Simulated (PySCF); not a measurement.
A side-by-side comparison of computed properties.

First species: ReCp(CO)2(AsH3), C7H8AsO2Re (singlet state).
SMILES: `[O+]#[C-]->[Re+]1234(<-[AsH3])(<-[C-]#[O+])<-[cH]5[cH]->1[cH]->2[cH-]->3[cH]->45`

Second species: C₇H₄BrO₂ (charge -1).
Numbering: `[O:1]=[C:2]([O-:3])[c:4]1[cH:5][cH:6][cH:7][c:8]([Br:9])[cH:10]1` (hydrogens: H11 on C5; H12 on C6; H13 on C7; H14 on C10)

Structure used (PBE0-D3(BJ)/def2-SVP), in Å, numbered top down from 1:
```xyz
14
C7H4BrO2 angstrom
O      2.887    1.752   -0.139
C      2.697    0.543   -0.359
O      3.501   -0.370   -0.617
C      1.208    0.096   -0.306
C      0.858   -1.237   -0.529
C     -0.476   -1.637   -0.486
C     -1.484   -0.708   -0.219
C     -1.118    0.619    0.002
Br    -2.498    1.890    0.369
C      0.207    1.034   -0.037
H      1.683   -1.925   -0.733
H     -0.748   -2.684   -0.660
H     -2.534   -1.004   -0.183
H      0.527    2.065    0.132
```

Levels: B3LYP/def2-SVPD for HOMO energy, LUMO energy, HOMO–LUMO gap and static isotropic polarisability; TDDFT B3LYP/def2-SVPD for lowest singlet excitation. Geometries: PBE0-D3(BJ)/def2-SVP. Each species is one conformer at its optimised geometry, gas phase (atoms past krypton carry core potentials, spin–orbit coupling is left out); the electronic structure was computed with PySCF and density fitting.

Dipoles, sizes and rotational constants follow the conformer. The torsions of the flexible species, by atom-mapped SMILES:
- `[O:1]=[C:2]([O-:3])[c:4]1[cH:5][cH:6][cH:7][c:8]([Br:9])[cH:10]1`: O1–C2–C4–C5 180°

| property | column X | column Y |
| --- | --- | --- |
| HOMO energy | -5.91 eV | -2.03 eV |
| LUMO energy | -0.85 eV | 2.38 eV |
| HOMO–LUMO gap | 5.06 eV | 4.41 eV |
| lowest singlet excitation | 3.99 eV | 3.55 eV |
| static isotropic polarisability | 152.9 au | 122.0 au |

Question: Which column belongs to which species?

Answer: Column X is the first species and column Y the second. The first has 19 atoms and 174 electrons, the second 14 and 98; their charges are 0 and -1, their HOMO energies -5.91 eV and -2.03 eV.

Question: How does each property change from the first species to the second?

Answer: HOMO energy +3.88 eV; LUMO energy +3.23 eV; HOMO–LUMO gap -0.65 eV; lowest singlet excitation -0.44 eV; static isotropic polarisability -30.9 au.

On the first: S1 lies 1.07 eV below the HOMO–LUMO gap; its leading configuration is HOMO→LUMO, weight 0.91. No computed singlet falls in the visible range (750 to 380 nm, 1.65 to 3.26 eV); S1 lies 0.73 eV above its blue end. Atoms past krypton carry effective core potentials; spin–orbit coupling is left out.

On the second: The polarisability is 18.08 Å³ as a volume (1 au = 0.148185 Å³), or 1.25 au for each of the 98 electrons. S1 lies 0.86 eV below the HOMO–LUMO gap; its leading configuration is HOMO→LUMO+1, weight 0.98. The calculation is non-relativistic and has no spin–orbit coupling, an omission that weighs most on bromine.

Timing: of two timed runs behind this (TDDFT B3LYP/def2-SVPD; inputs of 14 to 19 atoms), the shorter needed 92 s of wall time and the longer 3.1 min, on one thread of Arm Neoverse V1 (where recorded). Some hosts were shared, so the times are rough.
